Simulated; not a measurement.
Rh17+, 28 electrons, occupied as [Ne] 3s2 3p4 3d10 4f2 (not the ground configuration). Method: scalar-relativistic Kohn-Sham, TASK exchange with Perdew-Wang LDA correlation, spin-polarised, spherical densities, finite nucleus; open shells are filled with parallel spins first (spin-orbit coupling, left out, can overturn this in heavy ions); meta-GGA in the generalised Kohn-Sham scheme; Fermi nuclear charge, rms radius 4.4945 fm; computed with a radial shooting solver on a logarithmic mesh with Libxc functionals.

Normalised radial functions P(r) = r R(r), r in bohr:

| r | 3d down | 4f up |
|---|---|---|
| 0.001831 | 0.0000 | 0.0000 |
| 0.002081 | 0.0000 | 0.0000 |
| 0.002365 | 0.0000 | 0.0000 |
| 0.002666 | 0.0001 | 0.0000 |
| 0.00303 | 0.0001 | 0.0000 |
| 0.003417 | 0.0001 | 0.0000 |
| 0.003883 | 0.0002 | 0.0000 |
| 0.004378 | 0.0002 | 0.0000 |
| 0.004976 | 0.0003 | 0.0000 |
| 0.005656 | 0.0005 | 0.0000 |
| 0.006377 | 0.0007 | 0.0000 |
| 0.007247 | 0.0010 | 0.0000 |
| 0.008171 | 0.0013 | 0.0000 |
| 0.009287 | 0.0019 | 0.0000 |
| 0.01056 | 0.0027 | 0.0000 |
| 0.0119 | 0.0038 | 0.0000 |
| 0.01353 | 0.0054 | 0.0000 |
| 0.01525 | 0.0076 | 0.0000 |
| 0.01733 | 0.0107 | 0.0000 |
| 0.0197 | 0.0151 | 0.0001 |
| 0.02221 | 0.0207 | 0.0001 |
| 0.02525 | 0.0290 | 0.0002 |
| 0.02846 | 0.0395 | 0.0003 |
| 0.03235 | 0.0546 | 0.0005 |
| 0.03648 | 0.0735 | 0.0008 |
| 0.04146 | 0.1002 | 0.0012 |
| 0.04712 | 0.1356 | 0.0019 |
| 0.05312 | 0.1785 | 0.0029 |
| 0.06038 | 0.2369 | 0.0045 |
| 0.06808 | 0.3055 | 0.0067 |
| 0.07737 | 0.3958 | 0.0103 |
| 0.08794 | 0.5052 | 0.0155 |
| 0.09915 | 0.6259 | 0.0226 |
| 0.1127 | 0.7732 | 0.0335 |
| 0.1271 | 0.9257 | 0.0477 |
| 0.1444 | 1.0982 | 0.0686 |
| 0.1628 | 1.2615 | 0.0953 |
| 0.1851 | 1.4265 | 0.1333 |
| 0.2103 | 1.5684 | 0.1833 |
| 0.2371 | 1.6668 | 0.2428 |
| 0.2695 | 1.7209 | 0.3216 |
| 0.3039 | 1.7143 | 0.4103 |
| 0.3454 | 1.6409 | 0.5201 |
| 0.3925 | 1.5013 | 0.6427 |
| 0.4426 | 1.3202 | 0.7637 |
| 0.503 | 1.0906 | 0.8900 |
| 0.5672 | 0.8614 | 0.9956 |
| 0.6446 | 0.6253 | 1.0839 |
| 0.7326 | 0.4193 | 1.1345 |
| 0.826 | 0.2661 | 1.1341 |
| 0.9388 | 0.1491 | 1.0722 |
| 1.059 | 0.0783 | 0.9567 |
| 1.203 | 0.0349 | 0.7843 |
| 1.356 | 0.0143 | 0.5989 |
| 1.542 | 0.0047 | 0.4069 |
| 1.752 | 0.0013 | 0.2472 |
| 1.976 | 0.0003 | 0.1381 |
| 2.245 | 0.0001 | 0.0645 |
| 2.532 | 0.0000 | 0.0271 |
| 2.877 | 0.0000 | 0.0090 |

3d down: eigenvalue -761.02 eV, 0 radial nodes, <r> = 0.350 bohr, 90 % of the charge inside 0.547 bohr. 4f up: eigenvalue -282.23 eV, 0 radial nodes, <r> = 0.882 bohr, 90 % of the charge inside 1.31 bohr.

Empty levels of this run are not shown, since the potential may be unsettled where no density lies.

Cost: the calculation behind this took 0.17 s of wall time on one thread of Arm Neoverse V2. The host was shared, so the time is rough.
